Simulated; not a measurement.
Bh+, 106 electrons, occupied as [Rn] 5f14 6d4 7s2 (the NIST ground configuration). Method: scalar-relativistic Kohn-Sham, PBE, spin-polarised, spherical densities, point nucleus; open shells are filled with parallel spins first (spin-orbit coupling, left out, can overturn this in heavy ions); computed with a radial shooting solver on a logarithmic mesh with Libxc functionals.

Unscreened Slater integrals over Kohn-Sham orbitals (hartree). They are taken over the spin-up orbitals.

integral,value
"F0(6d,6d)",0.44562
"F2(6d,6d)",0.23490
"F4(6d,6d)",0.15585
"F0(6d,7s)",0.37722
"G2(6d,7s)",0.14360
"F0(6d,5f)",0.56242
"F2(6d,5f)",0.16125
"F4(6d,5f)",0.079573
"G1(6d,5f)",0.062709
"G3(6d,5f)",0.052813
"G5(6d,5f)",0.041540
"F0(6d,6p)",0.52244
"F2(6d,6p)",0.24737
"G1(6d,6p)",0.27075
"G3(6d,6p)",0.16965
"F0(7s,7s)",0.34059
"F0(7s,5f)",0.43344
"G3(7s,5f)",0.020156
"F0(7s,6p)",0.41303
"G1(7s,6p)",0.048767
"F0(5f,5f)",1.0876
"F2(5f,5f)",0.54879
"F4(5f,5f)",0.36304
"F6(5f,5f)",0.26858
"F0(5f,6p)",0.78866
"F2(5f,6p)",0.32382
"G2(5f,6p)",0.17345
"G4(5f,6p)",0.13413
"F0(6p,6p)",0.67579
"F2(6p,6p)",0.37018

Derived for the open shells (J is the average intra-shell exchange parameter used in DFT+U). 6d: Racah B = F2/49 - 5 F4/441 = 0.003027 hartree, C = 35 F4/441 = 0.01237 hartree, C/B = 4.09, F4/F2 = 0.663, J = (F2 + F4)/14 = 0.02791 hartree.

The run behind this took 0.56 s on one thread (processor not recorded).
